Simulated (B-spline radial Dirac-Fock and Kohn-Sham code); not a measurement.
# Ionisation of each subshell: Md⁷⁷⁺

System: Md⁷⁷⁺, configuration [Ar] 3d6; nuclear rms radius 5.8921 fm (A = 258).

The run's input, task.json:

```json
{"items": [{
  "Z": 101,
  "q": 77,
  "cfg": [[1, 0, 2], [2, 0, 2], [2, 1, 6], [3, 0, 2], [3, 1, 6], [3, 2, 6]],
  "A": 258,
  "rrms": 5.8921,
  "do": ["binding"]
}]}
```

Run with: `python xray_run.py task.json out`

The computed values come from a radial finite-basis atomic code: ΔSCF Dirac-Fock with Breit, self-energy and vacuum polarisation, finite nucleus, configuration average. The model has no electron correlation. Energies are counted from the vacuum level.

All terms are in eV, carry their sign (relaxation lowers the binding energy) and add up to the binding energy; ⟨r⟩ is the mean radius of the orbital in the initial state.

| subshell | −ε (Koopmans) | relaxation | Gaunt | retardation | QED | binding energy | ⟨r⟩ (bohr) |
| --- | --- | --- | --- | --- | --- | --- | --- |
| 1s | 152893.5 | -56.04 | -737.28 | 71.07 | -359.69 | 151811.5 | 0.012 |
| 2s | 34668.6 | -17.03 | -95.73 | 7.63 | -64.32 | 34499.2 | 0.048 |
| 2p1/2 | 33763.6 | -22.03 | -156.84 | 12.46 | -8.77 | 33588.4 | 0.039 |
| 2p3/2 | 27538.9 | -15.93 | -93.00 | 23.03 | -9.55 | 27443.4 | 0.050 |
| 3s | 13037.5 | -2.53 | -23.37 | 2.28 | -16.27 | 12997.6 | 0.123 |
| 3p1/2 | 12649.6 | -3.27 | -36.92 | 2.84 | -2.95 | 12609.3 | 0.115 |
| 3p3/2 | 11050.5 | -2.18 | -22.20 | 5.96 | -3.16 | 11028.9 | 0.133 |
| 3d | 10355.2 | -3.00 | -13.74 | 2.24 | 0.19 | 10340.8 | 0.118 |

For the deepest level, K (1s), the Breit terms make up -0.439 % of the binding energy, QED -0.237 % and orbital relaxation -0.037 %.

Spin-orbit splittings: 2p 6145.0 eV, 3p 1580.4 eV.

Going to the tabulated ground configuration of the next ion removes an electron from M4,5 (3d), computed at 10340.8 eV. NIST lists 10220 ± 120 eV as the ionisation energy of this species (theoretical), -120.84 eV from the computed value. Where a p, d or f shell is open in either ion the computed value averages over both j values and all terms, while the table refers to the lowest levels; that difference holds spin-orbit splitting (largest in heavy or highly charged ions), term energies where several electrons share open shells, and correlation, and it can reach 10 % or more.
